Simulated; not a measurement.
All-electron atom: the rutherfordium ion Rf3+ in [Rn] 5f14 7s1 (the NIST ground configuration). All-electron calculation, non-relativistic Kohn-Sham, r2SCAN, spin-polarised, spherical densities, point nucleus; open shells are filled with parallel spins first (spin-orbit coupling, left out, can overturn this in heavy ions); meta-GGA in the generalised Kohn-Sham scheme; relativity is left out, which matters for an element this heavy. Program: a radial shooting solver on a logarithmic mesh with Libxc functionals.

Unscreened Slater integrals over Kohn-Sham orbitals (cm^-1). They are taken over the spin-up orbitals.

integral    value
F0(7s,7s)   61890
F0(7s,6p)   75000
G1(7s,6p)  5913.4
F0(7s,5f)   79184
G3(7s,5f)  3231.6
F0(7s,6s)   75937
G0(7s,6s)  3643.8
F0(6p,6p)  128980
F2(6p,6p)   71109
F0(6p,5f)  152960
F2(6p,5f)   58221
G2(6p,5f)   27316
G4(6p,5f)   21680
F0(6p,6s)  135030
G1(6p,6s)   93817
F0(5f,5f)  226790
F2(5f,5f)  114420
F4(5f,5f)   75573
F6(5f,5f)   55854
F0(5f,6s)  165120
G3(5f,6s)   30790
F0(6s,6s)  142280

Timing: the run behind this took 0.49 s on one thread (processor not recorded).
